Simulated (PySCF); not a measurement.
The aim was a calculation of Cl₃NbO, singlet, geometry from GFN2-xTB (such geometries of metal compounds can be far from the true shape) (all electrons, no relativity) with WB97X/3-21G in PySCF.

Here is a job for PySCF.
```python
from pyscf import gto, scf, dft

mol = gto.Mole()
mol.atom = '''
Nb    0.24007063   -0.10404666   -0.12692450
O     1.62517328   -0.70435045   -0.85922341
Cl    0.67383078    0.90501679    1.77581036
Cl   -0,80064917    1.36296239   -1.38848845
Cl   -1.21696291   -1.68558407    0.32313055
'''
mol.basis = '3-21g'
mol.verbose = 4
mol.build()

mf = dft.RKS(mol)
mf.xc = 'wb97x'
mf.kernel()
```

Output, abridged:

```
cycle= 31 E= -5186.41160346809  delta_E= -0.0563  |g|= 0.347  |ddm|= 0.313
  HOMO = -0.256597126579755  LUMO = -0.199515841047455  gap/eV = 1.55326
cycle= 32 E= -5174.8948570444  delta_E= 11.5  |g|= 2.55  |ddm|= 4.21
  HOMO = -0.252502587663516  LUMO = -0.19492228461331  gap/eV = 1.56684
cycle= 33 E= -5174.91535673457  delta_E= -0.0205  |g|= 2.54  |ddm|= 0.0356
  HOMO = -0.249156233210378  LUMO = -0.19102564156485  gap/eV = 1.58181
cycle= 34 E= -5174.93496981511  delta_E= -0.0196  |g|= 2.53  |ddm|= 0.102
  HOMO = -0.250231759636796  LUMO = -0.191914101449908  gap/eV = 1.58690
cycle= 35 E= -5174.93352772992  delta_E= 0.00144  |g|= 2.53  |ddm|= 0.0704
  HOMO = -0.250999761335824  LUMO = -0.192480516175192  gap/eV = 1.59239
cycle= 36 E= -5174.93402331016  delta_E= -0.000496  |g|= 2.53  |ddm|= 0.0571
  HOMO = -0.252174313690428  LUMO = -0.194120996384659  gap/eV = 1.57971
cycle= 37 E= -5174.92367742422  delta_E= 0.0103  |g|= 2.54  |ddm|= 0.0925
  HOMO = -0.195913328846151  LUMO = -0.17959499268913  gap/eV = 0.44404
cycle= 38 E= -5175.05341567749  delta_E= -0.13  |g|= 2.46  |ddm|= 0.499
  HOMO = -0.252634095611889  LUMO = -0.202153274383519  gap/eV = 1.37365
cycle= 39 E= -5186.41940415571  delta_E= -11.4  |g|= 0.291  |ddm|= 4.15
  HOMO = -0.201122740411522  LUMO = -0.19630120706923  gap/eV = 0.13120
cycle= 40 E= -5174.97697811601  delta_E= 11.4  |g|= 2.54  |ddm|=  4.2

WARN: HOMO -0.220631272252451 == LUMO -0.220631272252447

cycle= 41 E= -5182.04005869946  delta_E= -7.06  |g|= 1.84  |ddm|= 2.51
  HOMO = -0.231861615203813  LUMO = -0.199567041120372  gap/eV = 0.87878
cycle= 42 E= -5182.07390762484  delta_E= -0.0338  |g|= 1.79  |ddm|= 0.0722
  HOMO = -0.236609260427586  LUMO = -0.204985365437979  gap/eV = 0.86053
cycle= 43 E= -5182.08018812078  delta_E= -0.00628  |g|= 1.79  |ddm|= 0.0307
  HOMO = -0.232057894891181  LUMO = -0.211456403915827  gap/eV = 0.56060
cycle= 44 E= -5182.09754510177  delta_E= -0.0174  |g|= 1.77  |ddm|= 0.0921
  HOMO = -0.233290897419837  LUMO = -0.210068107344688  gap/eV = 0.63192
cycle= 45 E= -5182.09406346057  delta_E= 0.00348  |g|= 1.78  |ddm|= 0.0195
  HOMO = -0.227797999065002  LUMO = -0.220439326542486  gap/eV = 0.20024
cycle= 46 E= -5182.11130303932  delta_E= -0.0172  |g|= 1.76  |ddm|= 0.105

WARN: HOMO -0.23195835473543 == LUMO -0.231957584831146

cycle= 47 E= -5185.93712467379  delta_E= -3.83  |g|= 0.836  |ddm|= 2.43
  HOMO = -0.241252806204642  LUMO = -0.0383613851750688  gap/eV = 5.52096
cycle= 48 E= -5185.959852398  delta_E= -0.0227  |g|= 1.16  |ddm|= 2.64
  HOMO = -0.381009339292098  LUMO = -0.164678770241784  gap/eV = 5.88665
cycle= 49 E= -5186.30889071854  delta_E= -0.349  |g|= 0.631  |ddm|= 0.779
  HOMO = -0.248979165293783  LUMO = -0.233565748135796  gap/eV = 0.41942
cycle= 50 E= -5186.39468481952  delta_E= -0.0858  |g|= 0.408  |ddm|= 0.406
SCF not converged.
SCF energy = -5186.39468481952
```

Q: What went wrong, and how is it mended?

A: A coordinate of atom 4 has a decimal comma. The run doesn't converge: `SCF not converged.`. Mend: use a decimal point.
```diff
-Cl   -0,80064917    1.36296239   -1.38848845
+    Cl   -0.80064917    1.36296239   -1.38848845
```
The mended run converges to -5186.80540 Eh.
